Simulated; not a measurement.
Values are calculated unless marked as measured or tabulated.
Exchange energies: the exact (Fock) value of the Kohn-Sham orbitals and density-functional approximations, as 100 (|E| - |E exact|)/|E exact|, negative where the magnitude is too small. Species: Tb29+ [Kr]; Ti7+ [Ne] 3s2 3p3. Level of theory: non-relativistic Kohn-Sham, PBE, spin-polarised, spherical densities, point nucleus (a radial shooting solver on a logarithmic mesh with Libxc functionals). Every spin shell is full or empty, so the densities are truly spherical. Functionals are evaluated on that one density, not self-consistently.

[
 {"functional": "exact (hartree)", "Tb29+": "-205.084", "Ti7+": "-37.4748"},
 {"functional": "LDA", "Tb29+": "-4.91", "Ti7+": "-7.55"},
 {"functional": "B88", "Tb29+": "+0.04", "Ti7+": "0.00"},
 {"functional": "PW86", "Tb29+": "-0.22", "Ti7+": "+0.38"},
 {"functional": "AM05", "Tb29+": "-4.53", "Ti7+": "-6.63"},
 {"functional": "SOGGA", "Tb29+": "-2.30", "Ti7+": "-3.38"},
 {"functional": "TPSS", "Tb29+": "-0.32", "Ti7+": "+0.15"},
 {"functional": "SCAN", "Tb29+": "+0.14", "Ti7+": "+0.25"},
 {"functional": "r2SCAN", "Tb29+": "-0.15", "Ti7+": "-0.04"},
 {"functional": "TASK", "Tb29+": "-2.19", "Ti7+": "-2.96"},
 {"functional": "MVS", "Tb29+": "-0.02", "Ti7+": "-0.26"}
]

Of two timed runs behind this, the shorter took 0.19 s of wall time and the longer 0.25 s, on one thread (processor not recorded).
